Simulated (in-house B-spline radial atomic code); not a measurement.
**Ionising the uranium ion U⁷⁺ with different functionals**

Computed with a B-spline radial code for spherical atoms: four-component Dirac-Coulomb Hamiltonian, Fermi nucleus of rms radius 5.8571 fm, spin-restricted, spherical fractional occupations for the functionals. The ionisation energy is the difference of two self-consistent energies, [Xe] 4f14 5d10 6s2 6p5 → [Xe] 4f14 5d10 6s2 6p4, without Breit or QED terms; ε is the level of the shell that loses the electron (mean over j). The electron is taken from both j subshells in proportion to 2j + 1, so the result is a j average, not the step between ground levels.

Hybrids are left out here: with spherical fractional occupations of an open shell their exact exchange keeps a self-interaction that integer-occupation calculations don't have.

| method | rung | ΔSCF (eV) | -ε(6p) (eV) |
| --- | --- | --- | --- |
| LDA VWN5 | LDA | 107.65 | 100.68 |
| relativistic LDA | LDA | 107.52 | 100.56 |
| LDA PW92 | LDA | 107.65 | 100.67 |
| LDA exchange-only | LDA | 105.95 | 98.98 |
| PBE | GGA | 107.29 | 100.35 |
| PBEsol | GGA | 107.39 | 100.44 |
| BLYP | GGA | 107.11 | 100.15 |
| RPBE | GGA | ? | ? |
| PW91 | GGA | 107.40 | 100.45 |
| BP86 | GGA | 107.45 | 100.50 |
| AM05 | GGA | ? | ? |
| OLYP | GGA | 107.50 | 100.57 |

(1) What does RPBE give?

(2) What does AM05 give?

(3) How do they compare with the NIST value?

## Answers

(1) ΔSCF 107.22 eV, and -ε(6p) = 100.30 eV.

(2) ΔSCF 107.41 eV, and -ε(6p) = 100.46 eV.

(3) NIST lists 101 eV ± 2.1 (tabulated theory, ground level to ground level). Errors run from +4.95 to +6.65 eV. The correlated functionals all miss on the same side by more than they spread, so the cause is common to them (Breit-QED terms, spin polarisation, the choice among j levels, multiplet and fine-structure energies, or a listed next ion that isn't the cheapest removal here) and closeness doesn't rank the functionals.

Timing: 12 timed runs behind this needed 1.5 to 2.3 s of wall time each (median 1.7 s), on one thread (processor not recorded).
